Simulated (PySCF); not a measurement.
Ranking problems on computed properties.

All species are isolated and taken at one optimised geometry, non-relativistic unless stated. Electronic properties by PySCF.

The conformers computed, where there is a choice (atom-mapped SMILES and torsion angles):
- `[NH2:1][C@@H:2]1[CH:3]=[CH:4][CH2:5]1`: H–N1–C2–C3 49°, H–N1–C2–C3 169°
- `[O:1]=[C:2]=[C:3]([CH:4]=[O:5])[C@@H:6]([SiH3:7])[O:8][CH:9]=[O:10]`: C2–C3–C4–O5 178°, C2–C3–C6–Si7 -104°, C3–C6–O8–C9 159°, C6–O8–C9–O10 1°
- `[CH:1]#[C:2][Si@:3]([OH:4])([PH2:5])[O:6][SiH3:7]`: C2–Si3–O6–Si7 95°, H–O4–Si3–C2 72°, H–P5–Si3–C2 -43°, H–P5–Si3–C2 50°
- `[CH2:1]=[CH:2][C:3]1([CH:4]=[CH2:5])[CH2:6][C@H:7]1[C:8](=[O:9])[F:10]`: C1–C2–C3–C4 10°, C2–C3–C4–C5 -109°, C6–C7–C8–O9 21°
- `[CH:1]#[C:2][Si@@H:3]([CH3:4])[SiH:5]([SiH3:6])[SiH3:7]`: C2–Si3–Si5–Si6 -63°
- `[CH3:1][CH2:2][CH2:3][P@:4](=[O:5])([O-:6])[CH:7]([CH3:8])[CH3:9]`: C1–C2–C3–P4 176°, C2–C3–P4–O5 59°, C3–P4–C7–C8 -179°
- `[CH3:1][CH:2]([CH3:3])[P:4](=[O:5])([O-:6])[CH:7]([CH3:8])[CH3:9]`: C1–C2–P4–O5 -66°, C2–P4–C7–C8 -61°
- `[OH:1][CH2:2][C@H:3]([F:4])[c:5]1[cH:6][cH:7][cH:8][cH:9][cH:10]1`: O1–C2–C3–F4 -65°, C2–C3–C5–C6 98°, H–O1–C2–C3 57°
- `[CH:1]#[C:2][CH2:3][NH:4][CH3:5]`: C2–C3–N4–C5 65°

The conformers of `[SiH3][Si@H]1CC=C[SiH2][SiH2]1` and `CC[C@@H]1CC[SiH2]C[C@H]1F` aren't listed.

Question: Rank by dipole moment, lowest first (PBE0/pcSseg-1 at GFN2-xTB geometries).
A. `CC1(C)C[C@@H]([SiH3])[C@]1(C)F`
B. `O=C=C(C=O)[C@@H]([SiH3])OC=O`
C. `C#C[Si@](O)(P)O[SiH3]`
D. `N[C@@H]1C=CC1`
E. `C#C[Si@@H](C)[SiH]([SiH3])[SiH3]`
F. `C=CC1(C=C)C[C@H]1C(=O)F`

Answer: E (0.57 D), D (1.30 D), A (1.51 D), C (1.86 D), B (2.76 D), F (3.53 D).

Give the two extremes of that set in atomic units.

`C#C[Si@@H](C)[SiH]([SiH3])[SiH3]`: 0.22 au; `C=CC1(C=C)C[C@H]1C(=O)F`: 1.39 au.

Question: Rank by smallest rotational constant, highest first (GFN2-xTB).
A. `CC(C)P(=O)([O-])C(C)C`
B. `CC1=NCC[CH]1` [radical]
C. `C#C[Si@@H](C)[SiH]([SiH3])[SiH3]`
D. `N[C@@H]1C=CC1`
E. `CCC[P@](=O)([O-])C(C)C`
F. `O([Si@](P)(O)C#C)[SiH3]`

Answer: D (3.834 GHz), B (2.417 GHz), A (0.971 GHz), F (0.857 GHz), E (0.735 GHz), C (0.647 GHz).

Give the two extremes of that set in cm⁻¹.

`C#C[Si@@H](C)[SiH]([SiH3])[SiH3]`: 0.0216 cm⁻¹; `N[C@@H]1C=CC1`: 0.1279 cm⁻¹.

Question: Rank by HOMO energy, highest first (PBE0/pcSseg-1 at GFN2-xTB geometries).
A. `C#C[Si@@H](C)[SiH]([SiH3])[SiH3]`
B. `[SiH3][Si@H]1CC=C[SiH2][SiH2]1`
C. `N[C@@H]1C=CC1`
D. `O=C=C(C=O)[C@@H]([SiH3])OC=O`
E. `OC[C@H](F)c1ccccc1`

Answer: C (-6.65 eV), B (-7.17 eV), E (-7.32 eV), D (-7.56 eV), A (-7.77 eV).

Question: Rank by HOMO–LUMO gap, lowest first (PBE0/pcSseg-1 at GFN2-xTB geometries).
A. `C=CC1(C=C)C[C@H]1C(=O)F`
B. `[C@@H](C(=C=O)C=O)(OC=O)[SiH3]`
C. `CC[C@@H]1CC[SiH2]C[C@H]1F`
D. `C#CCNC`
E. `C#C[Si@@H](C)[SiH]([SiH3])[SiH3]`
F. `[SiH3][Si@H]1CC=C[SiH2][SiH2]1`
G. `CC1(C)C[C@@H]([SiH3])[C@]1(C)F`

Answer: B (5.49 eV), F (6.34 eV), A (6.77 eV), E (7.26 eV), D (7.66 eV), G (8.72 eV), C (8.93 eV).

Give the two extremes of that set in kcal/mol.

`O=C=C(C=O)[C@@H]([SiH3])OC=O`: 127 kcal/mol; `CC[C@@H]1CC[SiH2]C[C@H]1F`: 206 kcal/mol.

Timing: 13 timed runs behind this (inputs of 12 to 24 atoms) took 8.3 s to 2.9 min of wall time each (median 52 s), on one thread of various Arm Neoverse and Intel Xeon processors (where recorded). Some hosts were shared, so the times are rough.
